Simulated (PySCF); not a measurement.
Acid–base and redox partners of c1ccncc1. All species are isolated molecules in the gas phase. One relaxed conformer stands for each flexible species; it need not be the lowest. Strings in code marks are SMILES.

The LUMO from two functionals at the same geometries (PBE0-D4/def2-TZVP), both in PySCF: PBE-D3(BJ)/def2-TZVP and PBE0-D4/def2-TZVP. 

| species | PBE-D3(BJ)/def2-TZVP (eV) | PBE0-D4/def2-TZVP (eV) |
|---|---|---|
| proton added at C1 (`C1[CH+]CC=CN=1` (not the most basic site)) | -10.28 | -9.47 |
| proton added at C2 (`C1=CN=CC[CH+]1` (not the most basic site)) | -9.88 | -8.98 |
| proton added at C3 (`C1=CC[N+]C=C1` (not the most basic site)) | -10.09 | -9.24 |
| proton added at N4 (`c1cc[nH+]cc1`) | -7.91 | -6.99 |

Over these rows, drawn at random from the members with no instability flagged (it was tested for open shells, ions and some series alone), PBE minus PBE0-D4: mean -0.87 eV, from -0.93 eV to -0.82 eV.
